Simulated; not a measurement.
Results of a calculation; reference values are marked as such.
Species: the lead ion Pb+. Configuration: [Xe] 4f14 5d10 6s1.75 6p1 5f0.25 (fractional occupations, a model configuration). Code: a radial shooting solver on a logarithmic mesh with Libxc functionals. Model: Dirac Kohn-Sham, PBE, spin-unpolarised, spherical densities, point nucleus; open shells fill j = l - 1/2 first.

Normalised radial functions P(r) = r R(r) (large component), r in bohr:

r           6s1/2    6p1/2    7s1/2
0.002458   0.0602   0.0093   0.0226
0.002931   0.0660   0.0114   0.0248
0.003496   0.0715   0.0139   0.0269
0.004168   0.0765   0.0170   0.0287
0.00497    0.0804   0.0209   0.0302
0.00588    0.0826   0.0254   0.0310
0.007011   0.0825   0.0312   0.0310
0.00836    0.0793   0.0382   0.0298
0.009969   0.0719   0.0463   0.0270
0.01179    0.0600   0.0553   0.0226
0.01406    0.0419   0.0657   0.0158
0.01677    0.0177   0.0765   0.0067
0.01999   -0.0121   0.0870  -0.0045
0.02384   -0.0456   0.0955  -0.0172
0.0282    -0.0781   0.0999  -0.0294
0.03363   -0.1075   0.0980  -0.0404
0.0401    -0.1252   0.0865  -0.0471
0.04782   -0.1237   0.0629  -0.0465
0.05702   -0.0966   0.0262  -0.0363
0.06746   -0.0453  -0.0192  -0.0170
0.08044    0.0292  -0.0713   0.0110
0.09592    0.1087  -0.1166   0.0409
0.1144     0.1675  -0.1398   0.0630
0.1364     0.1773  -0.1260   0.0666
0.1613     0.1237  -0.0720   0.0463
0.1924     0.0071   0.0197   0.0024
0.2294    -0.1343   0.1207  -0.0507
0.2735    -0.2385   0.1909  -0.0897
0.3262    -0.2450   0.1920  -0.0916
0.3859    -0.1371   0.1138  -0.0503
0.4601     0.0638  -0.0323   0.0257
0.5487     0.2717  -0.1924   0.1033
0.6542     0.3879  -0.3011   0.1447
0.7801     0.3456  -0.3069   0.1243
0.9229     0.1540  -0.2015   0.0470
1.1       -0.1459   0.0008  -0.0692
1.312     -0.4530   0.2433  -0.1801
1.565     -0.6800   0.4658  -0.2453
1.866     -0.7782   0.6213  -0.2383
2.207     -0.7490   0.6846  -0.1585
2.632     -0.6212   0.6601  -0.0121
3.138     -0.4457   0.5611   0.1665
3.742     -0.2753   0.4217   0.3340
4.427     -0.1494   0.2844   0.4450
5.279     -0.0657   0.1631   0.4825
6.295     -0.0233   0.0788   0.4369
7.506     -0.0064   0.0314   0.3397
8.951     -0.0013   0.0101   0.2281
10.59     -0.0002   0.0027   0.1333
12.63     0.0000   0.0005   0.0614
15.06     0.0000   0.0001   0.0213
17.95     0.0000   0.0000   0.0054
21.41     0.0000   0.0000   0.0010
25.32     0.0000   0.0000   0.0001
30.2      0.0000   0.0000   0.0000
36.01     0.0000   0.0000   0.0000

6s1/2: eigenvalue -20.454 eV, 5 radial nodes at r = 0.0187, 0.0754, 0.194, 0.437, 1.01 bohr, <r> = 2.23 bohr, 90 % of the charge inside 3.25 bohr. 6p1/2: eigenvalue -12.347 eV, 4 radial nodes at r = 0.0631, 0.186, 0.444, 1.10 bohr, <r> = 2.72 bohr, 90 % of the charge inside 4.04 bohr. 7s1/2 (empty): eigenvalue -5.091 eV, 6 radial nodes at r = 0.0187, 0.0754, 0.194, 0.436, 0.994, 2.67 bohr, <r> = 5.88 bohr, 90 % of the charge inside 8.54 bohr.

Run time: the calculation behind this took 0.24 s of wall time on one thread (processor not recorded).
